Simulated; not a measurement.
Consider the cleavage of the B–Si bond: `BS[SiH2]BC` + `OC=[Se]` → `CBOC=[Se]` + `BS[SiH3]`.

Isolated molecules relaxed with PBE0-D4/def2-TZVP; ΔE leaves out vibrations. CBS: MP2 limit from def2 TZ/QZ plus the TZ coupled-cluster correction, frozen cores. DFT in def2-TZVPP. B3LYP here is the variant with VWN-RPA as its local correlation; programs differ in this. For Se outer-core shells are correlated without core-valence functions, which leaves a few kJ/mol of doubt a bond. Scalar relativity is left out up to krypton. One conformer a species, not always the lowest.

`BS[SiH2]BC`:

Z-matrix (Å, degrees):
```
Si
S 1 2.180
B 1 2.008 2 100.3
H 1 1.487 2 105.5 3 120.2
H 1 1.487 2 108.4 3 -123.4
B 2 1.772 1 101.0 3 73.7
C 3 1.549 1 124.1 2 -98.7
H 3 1.200 1 116.4 2 79.1
H 6 1.193 2 116.7 1 -179.2
H 6 1.194 2 121.7 1 1.2
H 7 1.091 3 116.3 1 15.9
H 7 1.092 3 114.5 1 146.4
H 7 1.105 3 102.9 1 -99.8
```

`OC=[Se]`:

Cartesian coordinates in Å:
```
O -0.445 0.277 0.874
C 0.223 -0.122 -0.200
Se 1.799 -0.886 -0.144
H -1.289 0.670 0.617
H -0.288 0.062 -1.148
```

`CBOC=[Se]`:

Cartesian coordinates in Å:
```
C 1.342 0.129 0.220
B 0.272 -0.944 -0.110
O -1.093 -0.741 -0.020
C -1.802 0.375 -0.048
Se -1.525 1.787 -1.058
H 1.824 0.433 -0.717
H 0.965 1.033 0.699
H 2.134 -0.313 0.832
H 0.551 -2.068 -0.408
H -2.667 0.308 0.610
```

`BS[SiH3]`:

Cartesian coordinates in Å:
```
B -1.212 -0.058 1.200
S 0.354 -0.869 1.000
Si 0.965 -0.004 -0.878
H -1.619 0.719 0.389
H -1.836 -0.326 2.180
H 1.073 1.468 -0.745
H -0.016 -0.348 -1.935
H 2.291 -0.582 -1.210
```

```csv
level,ΔE (kJ/mol),difference from CCSD(T)/CBS
PBE-D4,-124.8,18.1
r2SCAN-D4,-136.5,6.4
B3LYP-D4,-141.9,1.0
ωB97X-V,-140.6,2.3
ωB97M-V,-143.9,-1.0
PBE0,-131.2,11.7
B3LYP,-142.9,0.0
MP2/def2-TZVPP,-148.5,-5.6
CCSD/def2-TZVPP,-145.5,-2.6
CCSD(T)/def2-TZVPP,-144.5,-1.6
HF/def2-QZVPP,-158.7,-15.8
MP2/def2-QZVPP,-147.7,-4.8
SCS-MP2/def2-QZVPP,-148.7,-5.8
HF/CBS(def2),-158.8,-15.9
MP2/CBS(def2),-146.9,-4.0
CCSD/CBS(def2),-143.9,-1.0
CCSD(T)/CBS,-142.9,0
```

Largest T1 diagnostic among the species: 0.017.

In def2-TZVPP, CCSD(T) changes the Hartree–Fock value by +13.8 kJ/mol (the triples alone add +1.0 kJ/mol) and MP2 changes it by +9.9 kJ/mol. From PBE to PBE0 (25 % exact exchange), in def2-TZVPP and without D4, ΔE moves by −5.6 kJ/mol.

CCSD(T)/CBS has its own doubt, a few kJ/mol and more with outer-core shells, so smaller differences from it don't rank the levels.

Wall-clock times of runs on species here (5 to 13 atoms): PBE-D4/def2-TZVPP single point (4 runs), 1.4 to 5.5 s each on 2 to 4 threads; B3LYP-D4/def2-TZVPP single point (4 runs), 1.9 to 11 s each on 2 to 4 threads; B97M-V/def2-TZVPP single point (2 runs), 6 to 9 s each on 2 threads; wB97M-V/def2-TZVPP single point (4 runs), 6.5 to 24 s each on 2 to 4 threads; PBE0-D4/def2-TZVP relaxation (4 runs), 13 s to 2 min each on 2 to 4 threads; CCSD(T)/def2-TZVPP single point (4 runs), 21 s to 5.5 min each on 2 to 4 threads. They ran on various Arm Neoverse and Intel Xeon processors. The hosts were shared, so the times are rough. The program was a development build.
